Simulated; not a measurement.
Results of a calculation; reference values are marked as such.
Fractional charge and spin in the 6d shell of bohrium: the spin-up occupation runs from 3 to 4 and the spin-down occupation from 0 to 1; the fullest corner is Bh, [Rn] 5f14 7s2 6d(up 4, down 1). Level of theory: scalar-relativistic Kohn-Sham, PBE, spin-polarised, spherical densities, finite nucleus; Fermi nuclear charge, rms radius of each element as measured or else 0.836 A^(1/3) + 0.57 fm (a radial shooting solver on a logarithmic mesh with Libxc functionals). Energy (eV) minus the two flat planes that join the four corners (they meet along the diagonal where the two added fractions sum to one electron); zero is where a piecewise linear energy would lie.

\begin{tabular}{lrrrrr}
down \ up & 3 & 3.25 & 3.5 & 3.75 & 4 \\ \hline
0 & 0.000 & -0.927 & -1.225 & -0.911 & 0.000 \\
0.25 & -0.888 & -1.160 & -0.821 & 0.112 & -0.767 \\
0.5 & -1.174 & -0.809 & 0.149 & -0.707 & -1.008 \\
0.75 & -0.873 & 0.112 & -0.720 & -0.998 & -0.744 \\
1 & 0.000 & -0.805 & -1.059 & -0.783 & 0.000 \\
\end{tabular}

Corners above the fullest one (they belong to Bh+ and the next ion): (up 4, down 0) 7.397 eV, (up 3, down 1) 9.173 eV, (up 3, down 0) 26.125 eV. With half an added electron in each spin the energy lies 0.149 eV from the planes, and with half an added electron in spin up alone -1.225 eV. The planes are only a guide here: the flat-plane condition holds for ground states with one frontier orbital, while this shell is degenerate and averaged over m.

Cost: 25 timed runs behind this took 0.46 to 0.49 s of wall time each (median 0.47 s), on one thread (processor not recorded).
